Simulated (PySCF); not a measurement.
## NMR parameters of SnEt3Br

SnEt3Br, C6H15BrSn, point group C1.

Bonds: Sn1-C2, Sn1-C9, Sn1-C16, Sn1-Br23, C2-C3, C9-C10, C16-C17. C2 carries H4, H5; C3 carries H6, H7, H8; C9 carries H11, H12; C10 carries H13, H14, H15; C16 carries H18, H19; C17 carries H20, H21, H22.

GIAO calculations in PySCF 2.14.0 with density-fitted response routines on the PBE0-D3(BJ)/def2-SVP structure: isolated species, scalar relativity only through the core potential, equivalent atoms averaged; basis pcSseg-1 (def2-TZVP on Sn).

**Question.** Give the isotropic shieldings (ppm) with B3LYP, PBE0.

**Answer.** 
```
                           atoms                           environment  B3LYP   PBE0
                            Br23                  bromine bonded to Sn   2901   2927
                       C2/C9/C16           carbon bonded to C, Sn, 2 H  166.8  173.8
                      C3/C10/C17               carbon bonded to C, 3 H  167.8  173.7
H6/H7/H8/H13/H14/H15/H20/H21/H22      hydrogen on a carbon bonded to C  30.02  29.93
           H4/H5/H11/H12/H18/H19  hydrogen on a carbon bonded to C, Sn  30.43  30.35
              HOMO–LUMO gap (eV)                                     –   6.92   7.40
```

**Question.** And the chemical shifts, against references computed in the same way?

**Answer.** 
| atoms | nucleus, reference | B3LYP | PBE0 |
| --- | --- | --- | --- |
| Br23 | ⁷⁹Br, HBr | -356 | -342 |
| C2/C9/C16 | ¹³C, TMS | 12.4 | 10.6 |
| C3/C10/C17 | ¹³C, TMS | 11.4 | 10.7 |
| H6/H7/H8/H13/H14/H15/H20/H21/H22 | ¹H, TMS | 1.36 | 1.34 |
| H4/H5/H11/H12/H18/H19 | ¹H, TMS | 0.96 | 0.92 |

**Question.** Which part of the shielding of Br23 depends on the functional?

**Answer.** Diamagnetic: B3LYP 3128, PBE0 3127 ppm; paramagnetic: B3LYP -227, PBE0 -200 ppm. The diamagnetic part, set mainly by inner electrons, hardly moves; the paramagnetic part goes with low-lying magnetically allowed excitations and carries the spread.

Sn is described by an effective core potential, so it has no shielding of its own here; spin–orbit effects on the atoms bonded to it, which can be large, are absent, and the values of these neighbours are rough. Relativistic effects, spin–orbit coupling among them, are left out; they matter for Br and for the light atoms bonded to it.

Wall time of the runs with 23 atoms in the input: B3LYP/pcSseg-1 Sn:def2-TZVP NMR shielding, 86 s; PBE0/pcSseg-1 Sn:def2-TZVP NMR shielding, 1.8 min. They ran on one thread of Arm Neoverse V1. The times give a sense of scale, and aren't a controlled comparison. The hosts were shared, so the times are rough.
